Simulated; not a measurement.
Molecular dynamics of C2H7BFN

The input (input.yaml):

```yaml
crystal:
  periodic: [false, false, false]
  atoms:
    - { symbol: B, position_ang: [-0.312, -0.7646, -1.0443] }
    - { symbol: F, position_ang: [1.1937, -1.4435, -1.3748] }
    - { symbol: "N", position_ang: [-0.4123, -0.0141, 0.0973] }
    - { symbol: C, position_ang: [-0.6383, 0.0254, 1.5095] }
    - { symbol: C, position_ang: [0.5739, 0.8059, -0.5926] }
    - { symbol: H, position_ang: [1.1101, -0.2326, -1.3498] }
    - { symbol: H, position_ang: [-1.0274, -1.2056, -1.8437] }
    - { symbol: H, position_ang: [-1.3397, -0.7593, 1.7825] }
    - { symbol: H, position_ang: [-1.0635, 0.9906, 1.7933] }
    - { symbol: H, position_ang: [0.2943, -0.1248, 2.0685] }
    - { symbol: H, position_ang: [0.1704, 1.6947, -1.0661] }
    - { symbol: H, position_ang: [1.4508, 1.0279, 0.0204] }
magnetization:
  spin_polarized: true
basis:
  gaussian: { orbitals: "6-31G" }
hamiltonian:
  xc: lda
md:
  timestep: 0.5
  n_steps: 150
  ensemble: nve
  temperature: 300.0
  initial_velocities: maxwell_boltzmann
  seed: 927375
```

Command:

```bash
$ dft run input.yaml --threads 1 --pin off --max-ram 2048MiB --backend cpu --events-out ev --progress --plain --runs-dir out
```

It starts from a rough guess of a transition structure, not a stationary point.

Output, in part (one step line in 2, the closing report, with atoms numbered from 0):

```
md step     0: t =     0.00 fs  T =   300.0 K  F+E_penalty+E_count = -7009.96796067 eV  E_kin = 0.387780 eV  conserved = -7009.58018067 eV  (27 SCF iters)
md step     2: t =     1.00 fs  T =   299.0 K  F+E_penalty+E_count = -7009.96661430 eV  E_kin = 0.386542 eV  conserved = -7009.58007182 eV  (26 SCF iters)
md step     4: t =     2.00 fs  T =   326.3 K  F+E_penalty+E_count = -7010.00178784 eV  E_kin = 0.421781 eV  conserved = -7009.58000733 eV  (26 SCF iters)
md step     6: t =     3.00 fs  T =   383.2 K  F+E_penalty+E_count = -7010.07569280 eV  E_kin = 0.495376 eV  conserved = -7009.58031642 eV  (26 SCF iters)
md step     8: t =     4.00 fs  T =   456.2 K  F+E_penalty+E_count = -7010.17052049 eV  E_kin = 0.589713 eV  conserved = -7009.58080760 eV  (27 SCF iters)
md step    10: t =     5.00 fs  T =   522.4 K  F+E_penalty+E_count = -7010.25684104 eV  E_kin = 0.675214 eV  conserved = -7009.58162708 eV  (26 SCF iters)
md step    12: t =     6.00 fs  T =   548.1 K  F+E_penalty+E_count = -7010.29117137 eV  E_kin = 0.708454 eV  conserved = -7009.58271739 eV  (26 SCF iters)
md step    14: t =     7.00 fs  T =   504.0 K  F+E_penalty+E_count = -7010.23342847 eV  E_kin = 0.651500 eV  conserved = -7009.58192872 eV  (27 SCF iters)
md step    16: t =     8.00 fs  T =   447.7 K  F+E_penalty+E_count = -7010.15735670 eV  E_kin = 0.578756 eV  conserved = -7009.57860082 eV  (25 SCF iters)
md step    18: t =     9.00 fs  T =   513.4 K  F+E_penalty+E_count = -7010.24250155 eV  E_kin = 0.663597 eV  conserved = -7009.57890483 eV  (25 SCF iters)
md step    20: t =    10.00 fs  T =   689.8 K  F+E_penalty+E_count = -7010.47384144 eV  E_kin = 0.891582 eV  conserved = -7009.58225913 eV  (28 SCF iters)
md step    22: t =    11.00 fs  T =   838.3 K  F+E_penalty+E_count = -7010.66661680 eV  E_kin = 1.083568 eV  conserved = -7009.58304910 eV  (27 SCF iters)
md step    24: t =    12.00 fs  T =   908.6 K  F+E_penalty+E_count = -7010.75615764 eV  E_kin = 1.174432 eV  conserved = -7009.58172514 eV  (27 SCF iters)
md step    26: t =    13.00 fs  T =   949.3 K  F+E_penalty+E_count = -7010.80749408 eV  E_kin = 1.227011 eV  conserved = -7009.58048308 eV  (27 SCF iters)
md step    28: t =    14.00 fs  T =  1015.8 K  F+E_penalty+E_count = -7010.89325441 eV  E_kin = 1.313019 eV  conserved = -7009.58023552 eV  (27 SCF iters)
md step    30: t =    15.00 fs  T =  1123.3 K  F+E_penalty+E_count = -7011.03264729 eV  E_kin = 1.451938 eV  conserved = -7009.58070977 eV  (27 SCF iters)
md step    32: t =    16.00 fs  T =  1250.7 K  F+E_penalty+E_count = -7011.19849918 eV  E_kin = 1.616702 eV  conserved = -7009.58179750 eV  (25 SCF iters)
md step    34: t =    17.00 fs  T =  1347.6 K  F+E_penalty+E_count = -7011.32538671 eV  E_kin = 1.741885 eV  conserved = -7009.58350213 eV  (26 SCF iters)
md step    36: t =    18.00 fs  T =  1347.3 K  F+E_penalty+E_count = -7011.32548783 eV  E_kin = 1.741558 eV  conserved = -7009.58393008 eV  (25 SCF iters)
md step    38: t =    19.00 fs  T =  1258.3 K  F+E_penalty+E_count = -7011.20685405 eV  E_kin = 1.626415 eV  conserved = -7009.58043918 eV  (26 SCF iters)
md step    40: t =    20.00 fs  T =  1232.8 K  F+E_penalty+E_count = -7011.17227851 eV  E_kin = 1.593511 eV  conserved = -7009.57876800 eV  (26 SCF iters)
md step    42: t =    21.00 fs  T =  1335.2 K  F+E_penalty+E_count = -7011.30829144 eV  E_kin = 1.725916 eV  conserved = -7009.58237547 eV  (28 SCF iters)
md step    44: t =    22.00 fs  T =  1430.6 K  F+E_penalty+E_count = -7011.43227392 eV  E_kin = 1.849190 eV  conserved = -7009.58308405 eV  (26 SCF iters)
md step    46: t =    23.00 fs  T =  1470.7 K  F+E_penalty+E_count = -7011.48206997 eV  E_kin = 1.901057 eV  conserved = -7009.58101311 eV  (26 SCF iters)
md step    48: t =    24.00 fs  T =  1528.4 K  F+E_penalty+E_count = -7011.55588018 eV  E_kin = 1.975663 eV  conserved = -7009.58021713 eV  (26 SCF iters)
md step    50: t =    25.00 fs  T =  1640.6 K  F+E_penalty+E_count = -7011.70149365 eV  E_kin = 2.120590 eV  conserved = -7009.58090400 eV  (25 SCF iters)
md step    52: t =    26.00 fs  T =  1781.5 K  F+E_penalty+E_count = -7011.88435034 eV  E_kin = 2.302783 eV  conserved = -7009.58156753 eV  (25 SCF iters)
md step    54: t =    27.00 fs  T =  1918.5 K  F+E_penalty+E_count = -7012.06189391 eV  E_kin = 2.479822 eV  conserved = -7009.58207155 eV  (26 SCF iters)
md step    56: t =    28.00 fs  T =  2023.7 K  F+E_penalty+E_count = -7012.19861141 eV  E_kin = 2.615772 eV  conserved = -7009.58283951 eV  (26 SCF iters)
md step    58: t =    29.00 fs  T =  2064.3 K  F+E_penalty+E_count = -7012.25137550 eV  E_kin = 2.668272 eV  conserved = -7009.58310319 eV  (26 SCF iters)
md step    60: t =    30.00 fs  T =  2037.2 K  F+E_penalty+E_count = -7012.21485259 eV  E_kin = 2.633245 eV  conserved = -7009.58160787 eV  (26 SCF iters)
md step    62: t =    31.00 fs  T =  2006.3 K  F+E_penalty+E_count = -7012.17387056 eV  E_kin = 2.593393 eV  conserved = -7009.58047740 eV  (26 SCF iters)
md step    64: t =    32.00 fs  T =  2014.8 K  F+E_penalty+E_count = -7012.18645465 eV  E_kin = 2.604387 eV  conserved = -7009.58206795 eV  (28 SCF iters)
md step    66: t =    33.00 fs  T =  2005.4 K  F+E_penalty+E_count = -7012.17530600 eV  E_kin = 2.592134 eV  conserved = -7009.58317193 eV  (26 SCF iters)
md step    68: t =    34.00 fs  T =  1935.5 K  F+E_penalty+E_count = -7012.08369341 eV  E_kin = 2.501809 eV  conserved = -7009.58188449 eV  (25 SCF iters)
md step    70: t =    35.00 fs  T =  1855.9 K  F+E_penalty+E_count = -7011.97952827 eV  E_kin = 2.398983 eV  conserved = -7009.58054569 eV  (25 SCF iters)
md step    72: t =    36.00 fs  T =  1821.6 K  F+E_penalty+E_count = -7011.93560274 eV  E_kin = 2.354628 eV  conserved = -7009.58097430 eV  (26 SCF iters)
md step    74: t =    37.00 fs  T =  1818.8 K  F+E_penalty+E_count = -7011.93253051 eV  E_kin = 2.350929 eV  conserved = -7009.58160191 eV  (26 SCF iters)
md step    76: t =    38.00 fs  T =  1818.2 K  F+E_penalty+E_count = -7011.93186550 eV  E_kin = 2.350254 eV  conserved = -7009.58161148 eV  (26 SCF iters)
md step    78: t =    39.00 fs  T =  1812.3 K  F+E_penalty+E_count = -7011.92464905 eV  E_kin = 2.342604 eV  conserved = -7009.58204499 eV  (26 SCF iters)
md step    80: t =    40.00 fs  T =  1782.3 K  F+E_penalty+E_count = -7011.88657446 eV  E_kin = 2.303759 eV  conserved = -7009.58281537 eV  (26 SCF iters)
md step    82: t =    41.00 fs  T =  1709.0 K  F+E_penalty+E_count = -7011.79074964 eV  E_kin = 2.209012 eV  conserved = -7009.58173740 eV  (27 SCF iters)
md step    84: t =    42.00 fs  T =  1649.6 K  F+E_penalty+E_count = -7011.71201180 eV  E_kin = 2.132323 eV  conserved = -7009.57968919 eV  (27 SCF iters)
md step    86: t =    43.00 fs  T =  1678.8 K  F+E_penalty+E_count = -7011.75177666 eV  E_kin = 2.170032 eV  conserved = -7009.58174513 eV  (28 SCF iters)
md step    88: t =    44.00 fs  T =  1716.4 K  F+E_penalty+E_count = -7011.80292391 eV  E_kin = 2.218575 eV  conserved = -7009.58434894 eV  (25 SCF iters)
md step    90: t =    45.00 fs  T =  1658.6 K  F+E_penalty+E_count = -7011.72665203 eV  E_kin = 2.143941 eV  conserved = -7009.58271114 eV  (25 SCF iters)
md step    92: t =    46.00 fs  T =  1570.2 K  F+E_penalty+E_count = -7011.60931733 eV  E_kin = 2.029662 eV  conserved = -7009.57965497 eV  (25 SCF iters)
md step    94: t =    47.00 fs  T =  1575.5 K  F+E_penalty+E_count = -7011.61655735 eV  E_kin = 2.036542 eV  conserved = -7009.58001562 eV  (26 SCF iters)
md step    96: t =    48.00 fs  T =  1665.7 K  F+E_penalty+E_count = -7011.73528176 eV  E_kin = 2.153026 eV  conserved = -7009.58225587 eV  (25 SCF iters)
md step    98: t =    49.00 fs  T =  1748.2 K  F+E_penalty+E_count = -7011.84238664 eV  E_kin = 2.259703 eV  conserved = -7009.58268404 eV  (24 SCF iters)
md step   100: t =    50.00 fs  T =  1792.4 K  F+E_penalty+E_count = -7011.89900471 eV  E_kin = 2.316892 eV  conserved = -7009.58211269 eV  (25 SCF iters)
md step   102: t =    51.00 fs  T =  1817.5 K  F+E_penalty+E_count = -7011.93103575 eV  E_kin = 2.349310 eV  conserved = -7009.58172618 eV  (24 SCF iters)
md step   104: t =    52.00 fs  T =  1845.3 K  F+E_penalty+E_count = -7011.96642689 eV  E_kin = 2.385296 eV  conserved = -7009.58113097 eV  (25 SCF iters)
md step   106: t =    53.00 fs  T =  1901.1 K  F+E_penalty+E_count = -7012.03863827 eV  E_kin = 2.457377 eV  conserved = -7009.58126132 eV  (24 SCF iters)
md step   108: t =    54.00 fs  T =  1973.6 K  F+E_penalty+E_count = -7012.13398347 eV  E_kin = 2.551044 eV  conserved = -7009.58293968 eV  (26 SCF iters)
md step   110: t =    55.00 fs  T =  1991.9 K  F+E_penalty+E_count = -7012.15871859 eV  E_kin = 2.574669 eV  conserved = -7009.58404973 eV  (26 SCF iters)
md step   112: t =    56.00 fs  T =  1906.2 K  F+E_penalty+E_count = -7012.04746567 eV  E_kin = 2.463990 eV  conserved = -7009.58347537 eV  (26 SCF iters)
md step   114: t =    57.00 fs  T =  1749.0 K  F+E_penalty+E_count = -7011.84178585 eV  E_kin = 2.260728 eV  conserved = -7009.58105754 eV  (26 SCF iters)
md step   116: t =    58.00 fs  T =  1633.4 K  F+E_penalty+E_count = -7011.69035247 eV  E_kin = 2.111371 eV  conserved = -7009.57898195 eV  (27 SCF iters)
md step   118: t =    59.00 fs  T =  1643.4 K  F+E_penalty+E_count = -7011.70492116 eV  E_kin = 2.124295 eV  conserved = -7009.58062661 eV  (28 SCF iters)
md step   120: t =    60.00 fs  T =  1714.5 K  F+E_penalty+E_count = -7011.79877829 eV  E_kin = 2.216141 eV  conserved = -7009.58263684 eV  (27 SCF iters)
md step   122: t =    61.00 fs  T =  1751.9 K  F+E_penalty+E_count = -7011.84724426 eV  E_kin = 2.264451 eV  conserved = -7009.58279322 eV  (27 SCF iters)
md step   124: t =    62.00 fs  T =  1734.8 K  F+E_penalty+E_count = -7011.82464622 eV  E_kin = 2.242378 eV  conserved = -7009.58226839 eV  (26 SCF iters)
md step   126: t =    63.00 fs  T =  1687.1 K  F+E_penalty+E_count = -7011.76188542 eV  E_kin = 2.180754 eV  conserved = -7009.58113096 eV  (27 SCF iters)
md step   128: t =    64.00 fs  T =  1659.5 K  F+E_penalty+E_count = -7011.72520982 eV  E_kin = 2.145034 eV  conserved = -7009.58017564 eV  (27 SCF iters)
md step   130: t =    65.00 fs  T =  1685.5 K  F+E_penalty+E_count = -7011.76003903 eV  E_kin = 2.178649 eV  conserved = -7009.58138955 eV  (25 SCF iters)
md step   132: t =    66.00 fs  T =  1713.6 K  F+E_penalty+E_count = -7011.79854295 eV  E_kin = 2.214989 eV  conserved = -7009.58355418 eV  (28 SCF iters)
md step   134: t =    67.00 fs  T =  1655.4 K  F+E_penalty+E_count = -7011.72405651 eV  E_kin = 2.139818 eV  conserved = -7009.58423832 eV  (27 SCF iters)
md step   136: t =    68.00 fs  T =  1490.5 K  F+E_penalty+E_count = -7011.50900748 eV  E_kin = 1.926638 eV  conserved = -7009.58236915 eV  (28 SCF iters)
md step   138: t =    69.00 fs  T =  1315.0 K  F+E_penalty+E_count = -7011.27890247 eV  E_kin = 1.699779 eV  conserved = -7009.57912325 eV  (27 SCF iters)
md step   140: t =    70.00 fs  T =  1262.4 K  F+E_penalty+E_count = -7011.21162599 eV  E_kin = 1.631751 eV  conserved = -7009.57987549 eV  (28 SCF iters)
md step   142: t =    71.00 fs  T =  1304.2 K  F+E_penalty+E_count = -7011.26885806 eV  E_kin = 1.685829 eV  conserved = -7009.58302934 eV  (28 SCF iters)
md step   144: t =    72.00 fs  T =  1309.0 K  F+E_penalty+E_count = -7011.27549509 eV  E_kin = 1.691999 eV  conserved = -7009.58349621 eV  (27 SCF iters)
md step   146: t =    73.00 fs  T =  1244.3 K  F+E_penalty+E_count = -7011.19019658 eV  E_kin = 1.608375 eV  conserved = -7009.58182192 eV  (27 SCF iters)
md step   148: t =    74.00 fs  T =  1178.6 K  F+E_penalty+E_count = -7011.10369759 eV  E_kin = 1.523437 eV  conserved = -7009.58026063 eV  (27 SCF iters)
md step   150: t =    75.00 fs  T =  1176.3 K  F+E_penalty+E_count = -7011.10125132 eV  E_kin = 1.520429 eV  conserved = -7009.58082219 eV  (29 SCF iters)
Total energy: -7011.10127282 eV, -257.6532194811 hartree
Atom 0 at     0.380105    -1.254010    -0.539558 Å, force    -1.217314    -0.068676     0.858689 eV/Å
Atom 1 at     0.761819    -1.941620    -1.856142 Å, force    -0.616895     2.857143     3.508979 eV/Å
Atom 2 at     0.012736     0.074169     0.087814 Å, force     1.742857     2.398646    -1.679797 eV/Å
Atom 3 at    -1.021296     0.192909     1.159409 Å, force     0.076789    -2.415543    -0.322805 eV/Å
Atom 4 at     0.619261     1.539578    -0.149459 Å, force     1.659947    -2.593366     1.406884 eV/Å
Atom 5 at     0.529734     1.737896    -1.175184 Å, force    -0.296401     0.587880    -2.118397 eV/Å
Atom 6 at     0.122314    -1.933566     0.476281 Å, force     0.121498    -0.901712    -1.371025 eV/Å
Atom 7 at    -1.572700    -0.771635     1.059851 Å, force     0.058729     0.025620     0.517288 eV/Å
Atom 8 at    -1.856607     0.926737     1.030642 Å, force     0.896078     0.287922    -0.415810 eV/Å
Atom 9 at    -0.614998     0.227266     2.203653 Å, force     0.028891     0.319634    -0.494217 eV/Å
Atom 10 at    -0.009399     2.244864     0.428754 Å, force     0.478675    -0.105834     0.044851 eV/Å
Atom 11 at     1.831246     1.631427     0.063358 Å, force    -2.932854    -0.391713     0.065360 eV/Å
Dipole moment:    -0.151280     0.617642     0.351240 e Å
```

All steps were run. The conserved energy stayed within 0.35 meV per atom of its start (net change -0.053 meV per atom), so the integration is sound. The kinetic energy rose, since the run started high on the potential surface and went downhill. A run of 0.075 ps of so small a system gives no equilibrium averages. The orbitals were unrestricted but ended closed-shell. Limits of this set-up: no polarisation functions.

The planned step would form F2–H6, B1–C5 and break B1–F2, C5–H6. These pairs go: F2–H6 1.21 → 3.75 Å, B1–C5 1.86 → 2.83 Å, B1–F2 1.68 → 1.53 Å, C5–H6 1.39 → 1.05 Å. In the last frame they stand as before the step (other bonds may differ from the relaxed reactants and products). It ends as one piece, C2H7BFN. Pairs count as bonded within 1.25 times the sum of covalent radii (0.12 Å more for H–H).

Last frame:

```xyz
12
Properties=species:S:1:pos:R:3
B 0.380 -1.254 -0.540
F 0.762 -1.942 -1.856
N 0.013 0.074 0.088
C -1.021 0.193 1.159
C 0.619 1.540 -0.149
H 0.530 1.738 -1.175
H 0.122 -1.934 0.476
H -1.573 -0.772 1.060
H -1.857 0.927 1.031
H -0.615 0.227 2.204
H -0.009 2.245 0.429
H 1.831 1.631 0.063
```

Time of the run: 9.6 min on 1 thread of Intel(R) Xeon(R) Platinum 8259CL CPU @ 2.50GHz (Skylake/Cascade Lake), on a shared host, peak memory 0.14 GiB.
